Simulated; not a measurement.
Reactions of `[CH3][Y]([CH3])[F]`.

Program: an electronic-structure code. Geometries: PBE0-D4/def2-TZVP. ΔE: electronic, gas phase. CBS: MP2 limit from def2 TZ/QZ plus the TZ coupled-cluster correction, frozen cores. This one scheme is used for every species. DFT in def2-TZVPP. Elements past krypton have def2 core potentials. For Y outer-core shells are correlated without core-valence functions, which leaves a few kJ/mol of doubt a bond. One conformer a species, not always the lowest.

```tsv
reaction	CCSD(T)/CBS(def2) (kcal/mol)
`[CH3][Y]([CH3])[F]` + NH₃ → `[CH3][Y]([CH3])[NH2]` + H–F	31.4
`[CH3][Y]([CH3])[F]` + HCl → `[CH3][Y]([CH3])[Cl]` + H–F	?
`[CH3][Y]([CH3])[F]` + CH₄ → `[CH3][Y]([CH3])[CH3]` + H–F	?
`[CH3][Y]([CH3])[F]` + NH₃ → `[CH3][Y]([NH2])[F]` + CH₄	-31.1
`[CH3][Y]([CH3])[F]` + HCl → `[CH3][Y]([F])[Cl]` + CH₄	?
`[CH3][Y]([CH3])[F]` + H–F → `[CH3][Y]([F])[F]` + CH₄	-61.7
`[CH3][Y]([CH3])[F]` + H₂O → `[CH3][Y]([OH])[F]` + CH₄	-49.2
`[CH3][Y]([CH3])[F]` + H₂O → `[CH3][Y]([CH3])[OH]` + H–F	13.1
`[CH3][Y]([CH3])[F]` + CH₃OH → `C[O][Y]([CH3])[F]` + CH₄	-50.5
```

**Question.** Fill in the missing values. (An estimate is asked.)

**Answer.** The calculation gave: `[CH3][Y]([CH3])[F]` + HCl → `[CH3][Y]([CH3])[Cl]` + H–F: -1.5 kcal/mol; `[CH3][Y]([CH3])[F]` + CH₄ → `[CH3][Y]([CH3])[CH3]` + H–F: +62.3 kcal/mol; `[CH3][Y]([CH3])[F]` + HCl → `[CH3][Y]([F])[Cl]` + CH₄: -63.4 kcal/mol.

Largest T1 diagnostic: 0.015, for `[CH3][Y]([F])[F]`.

Wall-clock times of runs on species here (2 to 13 atoms): PBE0-D4/def2-TZVPP single point (16 runs), 0.15 to 5.5 s each; PBE0-D4/def2-TZVP vibrational analysis (16 runs), 0.8 s to 2.2 min each. They ran on 2 to 4 threads of various AMD EPYC, Arm Neoverse and Intel Xeon processors (where recorded). Some hosts were shared, so the times are rough. The program was a development build.
